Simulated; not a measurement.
# One elementary step

Start structure (CH$_{8}$ClF$_{3}$OSi$_{2}$, closed shell), relaxed at PBE0-D4/def2-TZVP:

Si1  (-1.185, 0.833, 0.210)
O2  (-0.227, 0.013, -0.837)
Si3  (0.782, 0.456, -2.102)
F4  (-2.675, 0.699, -0.304)
F5  (-0.803, 2.365, 0.076)
C6  (-1.006, 0.215, 1.919)
H7  (1.845, -1.729, 0.797)
Cl8  (2.733, -0.855, 1.142)
H9  (0.014, -1.551, -0.377)
F10  (0.262, -2.383, 0.004)
H11  (-0.050, 0.993, -3.204)
H12  (1.742, 1.477, -1.629)
H13  (1.471, -0.785, -2.516)
H14  (0.027, 0.325, 2.254)
H15  (-1.659, 0.769, 2.596)
H16  (-1.271, -0.843, 1.972)
(Å)

The step: CH₆F₂OSi₂ ([CH3][Si]([F])([F])[O][SiH3]) + HCl + HF → CH₃ClF₂Si ([CH3][Si]([F])([F])[Cl]) + SiH₄O ([OH][SiH3]) + HF (still joined by a long Si–O bond); bonds formed: Si1–Cl8, O2–H9, H7–F10; bonds broken: H7–Cl8, H9–F10; bonds weakened to dative contacts: Si1–O2. Basis: def2-TZVPP and def2-QZVPP; cores frozen in the correlated methods. Extrapolation: Hartree–Fock as exp(−7.88 √X), correlation as X^−2.97. Energies below are by CCSD(T) at an estimated basis limit (MP2 extrapolated from triple and quadruple zeta, plus CCSD(T) − MP2 in triple zeta).

**Question.** What are the electronic barrier and the energy of the step, from the start structure to the end structure? (An estimate is asked for; the value comes from the calculation.)

**Answer.** Computed: Barrier 1.030 eV; step energy 0.831 eV (uphill); reverse barrier, their difference, 0.199 eV. Barrier and step energy count from the start structure, the reverse barrier from the end structure.

The saddle point: One imaginary mode of 429i cm⁻¹.
```tsv
pair	start (Å)	saddle (Å)	end (Å)
Si1–Cl8	4.37	2.65	2.32
O2–H9	1.65	1.11	1.00
H7–F10	1.89	1.10	0.97
Si1–O2	1.64	1.73	1.79
H7–Cl8	1.29	1.58	1.89
H9–F10	0.95	1.24	1.54
```

Zero-point energy (harmonic, PBE0-D4): ZPE is 2.591 eV at the start and 2.557 eV at the saddle, so the barrier goes from 1.030 to 0.996 eV.

The T1 diagnostic stays at or below 0.012.

Labels in which every atom is bracketed show which atoms are joined, not bond orders.

For scale, one of the runs: CCSD(T)/def2-TZVPP, 393 basis functions, launched by `dft run in.yaml --threads 4 --pin off --events-out ev --progress --plain --max-ram 66560MiB --backend cuda --devices 0, --max-vram 37GiB`. The run took 42 s on 4 CPU threads of an AMD EPYC 7R13 and a share of one NVIDIA H100 (shared host), with 1.7 GiB of host memory at its peak.
